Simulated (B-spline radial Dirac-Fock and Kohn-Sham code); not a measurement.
Neutral bohrium: differential elastic cross section for electrons at 51.4 keV

Calculated with a B-spline atomic structure program, using relativistic (Dirac) partial waves in the static field of the Dirac-Fock atom with Furness-McCarthy exchange, without polarisation or absorption potentials.

The run's input, task.json:

```json
{"items": [{
  "Z": 107,
  "q": 0,
  "cfg": [[1, 0, 2], [2, 0, 2], [2, 1, 6], [3, 0, 2], [3, 1, 6], [3, 2, 10], [4, 0, 2], [4, 1, 6], [4, 2, 10], [4, 3, 14], [5, 0, 2], [5, 1, 6], [5, 2, 10], [5, 3, 14], [6, 0, 2], [6, 1, 6], [6, 2, 5], [7, 0, 2]],
  "A": 270,
  "rrms": 5.9733,
  "do": "elastic",
  "energies": [[51400.0, 0]],
  "theta": [0, 0.5, 1, 2, 4, 8, 12, 16, 24, 32, 45, 60, 75, 90, 105, 120, 135, 150, 165, 180]
}]}
```

Command: `python xray2_run.py task.json out`

| θ (°) | dσ/dΩ (Å²/sr) | Sherman function |
| --- | --- | --- |
| 0 | 191 | 0.000 |
| 0.5 | 147 | 0.000 |
| 1 | 80.5 | 0.000 |
| 2 | 23.5 | 0.000 |
| 4 | 3.92 | 0.000 |
| 8 | 0.476 | 0.001 |
| 12 | 0.135 | 0.001 |
| 16 | 0.0543 | -0.002 |
| 24 | 0.0157 | -0.015 |
| 32 | 0.00610 | -0.016 |
| 45 | 0.00186 | 0.064 |
| 60 | 0.000694 | 0.223 |
| 75 | 0.000370 | 0.167 |
| 90 | 0.000266 | -0.175 |
| 105 | 0.000237 | -0.504 |
| 120 | 0.000239 | -0.620 |
| 135 | 0.000253 | -0.553 |
| 150 | 0.000270 | -0.395 |
| 165 | 0.000282 | -0.202 |
| 180 | 0.000286 | 0.000 |

The total elastic cross section is 0.454 Å², the first transport cross section 0.00642 Å² and the second, weighted with (3/2) sin²θ, 0.0120 Å². The mean deflection is ⟨1 − cos θ⟩ = 0.0141, and 0.35 % of the collisions scatter beyond 90°.

On this grid of angles the cross section has a minimum near 105°.
